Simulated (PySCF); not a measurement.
A series of related molecules.

All values: CAM-B3LYP/def2-SVPD (PySCF) at GFN2-xTB geometries, gas phase, one conformer each. Core orbitals are frozen in the response; Δα² is half the sum of the squared differences of the principal polarisabilities.

(1) Rank by dipole moment, lowest first.
A. `[CH3:1]/[CH:2]=[P:3]/[CH2:4][P:5]([CH3:6])[CH3:7]` with C2–P3–C4–P5 60°, P3–C4–P5–C6 171°
B. `[CH3:1]/[CH:2]=[P:3]\[CH2:4][O:5][CH3:6]` with C2–P3–C4–O5 61°, P3–C4–O5–C6 68°
C. `[CH3:1]/[CH:2]=[P:3]/[CH2:4][CH2:5][C:6]#[N:7]` with C2–P3–C4–C5 180°, P3–C4–C5–C6 180°
D. `[H]/P=C(\C)C(C)(C)C`
E. `[H]/P=C(\C)F`
F. `C/C=P\C(F)(F)F`

(2) Rank by mean static polarisability, lowest first.
A. `C/C=P/CP(C)C`
B. `P(/C(=C(F)F)F)=C/C`
C. `P(=C/C)/COC`
D. `[H]/P=C(\C)C(C)(C)C`
E. `C/C=P\CP`
F. `C/C=P\C(F)(F)F`

Answers

(1) B (0.61 D), A (0.96 D), D (1.76 D), E (2.30 D), F (2.92 D), C (4.09 D).

(2) F (9.73 Å³), B (11.66 Å³), C (12.03 Å³), E (13.43 Å³), D (14.64 Å³), A (17.07 Å³).

All values together:

```
               SMILES                  change     formula  μ (D)  HOMO (eV)  LUMO (eV)  α (Å³)  Δα (Å³)  electrons  α per electron (Å³)
            [H]/P=C\C                  parent       C2H5P   1.55      -8.49      -0.30    7.75     4.02         32                0.242
     C/C=P\C(F)=C(F)F    H replaced by CF=CF2     C4H4F3P   2.20      -8.46      -0.93   11.66     6.21         70                0.167
        C/C=P\CC(C)=O  H replaced by CH2COCH3      C5H9OP   1.64      -8.24      -0.54   13.21     4.74         62                0.213
       C/C=P\C(F)(F)F       H replaced by CF3     C3H4F3P   2.92      -9.11      -1.01    9.73     4.24         64                0.152
     C/C=P/[C@H](C)CC       H replaced by sBu      C6H13P   1.33      -8.06      -0.16   14.84     4.41         64                0.232
  [H]/P=C(\C)C(C)(C)C       H replaced by tBu      C6H13P   1.76      -8.05      -0.14   14.64     4.54         64                0.229
         [H]/P=C(\C)F         H replaced by F      C2H4FP   2.30      -8.44      -0.39    7.87     4.14         40                0.197
            C/C=P\COC   H replaced by CH2OCH3      C4H9OP   0.61      -8.13      -0.36   12.03     4.00         56                0.215
         C/C=P/CP(C)C   H replaced by CH2PMe2     C5H12P2   0.96      -7.83      -0.23   17.07     6.39         72                0.237
          C/C=P/CCC#N    H replaced by C2H4CN      C5H8NP   4.09      -8.54      -0.66   13.63     8.67         60                0.227
             C/C=P\CP    H replaced by CH2PH2      C3H8P2   1.96      -8.29      -0.28   13.43     7.38         56                0.240
C/C=P/N([SiH3])[SiH3]  H replaced by N(SiH3)2  C2H10NPSi2   0.86      -7.60      -0.04   16.34     6.98         72                0.227
```

Conformers: `[CH3:1]/[CH:2]=[P:3]\[C:4]([F:5])=[C:6]([F:7])[F:8]` with C2–P3–C4–F5 -55°; `[CH3:1]/[CH:2]=[P:3]\[CH2:4][C:5]([CH3:6])=[O:7]` with C2–P3–C4–C5 -82°, P3–C4–C5–C6 -77°; `[CH3:1]/[CH:2]=[P:3]/[C@H:4]([CH3:5])[CH2:6][CH3:7]` with C2–P3–C4–C5 64°, P3–C4–C6–C7 -61°; `[CH3:1]/[CH:2]=[P:3]\[CH2:4][O:5][CH3:6]` with C2–P3–C4–O5 61°, P3–C4–O5–C6 68°; `[CH3:1]/[CH:2]=[P:3]/[CH2:4][P:5]([CH3:6])[CH3:7]` with C2–P3–C4–P5 60°, P3–C4–P5–C6 171°; `[CH3:1]/[CH:2]=[P:3]/[CH2:4][CH2:5][C:6]#[N:7]` with C2–P3–C4–C5 180°, P3–C4–C5–C6 180°; `[CH3:1]/[CH:2]=[P:3]\[CH2:4][PH2:5]` with C2–P3–C4–P5 180°, P3–C4–P5–H 46° and -46°; `[CH3:1]/[CH:2]=[P:3]/[N:4]([SiH3:5])[SiH3:6]` with C2–P3–N4–Si5 -141°.

Task: Give the shifts from the parent, `[H]/P=C\C`.

Result: 
| SMILES | change in μ (D) | change in HOMO (eV) | change in LUMO (eV) | change in mean α (Å³) |
| --- | --- | --- | --- | --- |
| C/C=P\C(F)=C(F)F | +0.65 | +0.03 | -0.63 | +3.91 |
| C/C=P\CC(C)=O | +0.09 | +0.25 | -0.24 | +5.46 |
| C/C=P\C(F)(F)F | +1.37 | -0.62 | -0.71 | +1.98 |
| C/C=P/[C@H](C)CC | -0.22 | +0.43 | +0.14 | +7.09 |
| [H]/P=C(\C)C(C)(C)C | +0.21 | +0.44 | +0.16 | +6.89 |
| [H]/P=C(\C)F | +0.75 | +0.05 | -0.09 | +0.12 |
| C/C=P\COC | -0.94 | +0.36 | -0.06 | +4.28 |
| C/C=P/CP(C)C | -0.59 | +0.66 | +0.07 | +9.32 |
| C/C=P/CCC#N | +2.54 | -0.05 | -0.36 | +5.88 |
| C/C=P\CP | +0.41 | +0.20 | +0.02 | +5.68 |
| C/C=P/N([SiH3])[SiH3] | -0.69 | +0.89 | +0.26 | +8.59 |

Task: How closely does the mean polarisability follow the number of electrons in this set?

Result: The correlation coefficient is 0.80; α per electron runs from 0.152 to 0.242 Å³.

Run times: 12 timed runs behind this (TDDFT CAM-B3LYP/def2-SVPD; inputs of 8 to 20 atoms) needed 13 s to 2.5 min of wall time each (median 89 s), on one thread of Arm Neoverse V2 (where recorded). Some hosts were shared with other jobs, which can slow a run.
